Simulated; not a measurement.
Reactions of CH₅BrOSi (`O[SiH2]CBr`).

Program: an electronic-structure code. Geometries: PBE0-D4/def2-TZVP. ΔE: electronic, gas phase. CBS: MP2 limit from def2 TZ/QZ plus the TZ coupled-cluster correction, frozen cores. This one scheme is used for every species. Functionals use def2-TZVPP. Open shells (•) are unrestricted, without spin–orbit coupling. For As, Br, Ge outer-core shells are correlated without core-valence functions, which leaves a few kJ/mol of doubt a bond. Scalar relativity is left out up to krypton. One conformer a species, not always the lowest.

```
                                                   reaction  PBE-D4 (eV)  CCSD/CBS(def2) (eV)  PBE0-D4 (eV)  B2PLYP (eV)
                    `O[SiH2]CBr` + H–F → `O[SiH2]F` + `CBr`        -1.49                -1.60         -1.52        -1.70
                                `O[SiH2]CBr` → `OC[SiH2]Br`         0.34                 0.49          0.36         0.50
          `O[SiH2]CBr` + `[AsH3]` → `O[SiH2][AsH2]` + `CBr`        -0.32                -0.26         -0.32        -0.27
   `O[SiH2]CBr` + `[SH][GeH3]` → `O[SiH2][S][GeH3]` + `CBr`        -0.78                -0.74         -0.79        -0.75
                     `O[SiH2]CBr` → `[CH2]Br`• + `O[SiH2]`•         3.76                 3.98          3.82         3.81
                    `O[SiH2]CBr` + HCl → `O[SiH2]CCl` + HBr         0.09                 0.12          0.09         0.11
                    `O[SiH2]CBr` + BH₃ → `B[SiH2]CBr` + H₂O         0.95                 1.16          1.02         1.22
                   `O[SiH2]CBr` + HBr → `BrC[SiH2]Br` + H₂O        -0.13                -0.09         -0.14        -0.02
                `O[SiH2]CBr` + `C=N` → `N=C[SiH2]CBr` + H₂O         0.95                 1.08          0.99         1.13
`O[SiH2]CBr` + `BC1[SiH2]S1` → `B[SiH2]CBr` + `OC1[SiH2]S1`         2.36                 2.60          2.45         2.58
```

Problem. Give the CCSD(T)/CBS values in the same order. (Best estimate.)

Solution. Computed: -1.56, 0.49, -0.26, -0.75, 4.06, 0.13, 1.14, -0.11, 1.04, 2.60 eV.

Largest T1 diagnostic: 0.015, for `O[SiH2]`•.

Wall times of runs on species here (2 to 11 atoms): PBE0-D4/def2-TZVPP single point (22 runs), 0.15 to 4.7 s each; PBE-D4/def2-TZVPP single point (22 runs), 0.2 to 3.7 s each; PBE0-D4/def2-TZVP relaxation (22 runs), 0.65 to 55 s each; CCSD(T)/def2-TZVPP single point (22 runs), 0.25 s to 5.7 min each; PBE0-D4/def2-TZVP vibrational analysis (18 runs), 0.8 s to 2.6 min each. They ran on 2 to 4 threads of various AMD EPYC, Arm Neoverse and Intel Xeon processors (where recorded). Some hosts were shared, so the times are rough. The program was a development build.
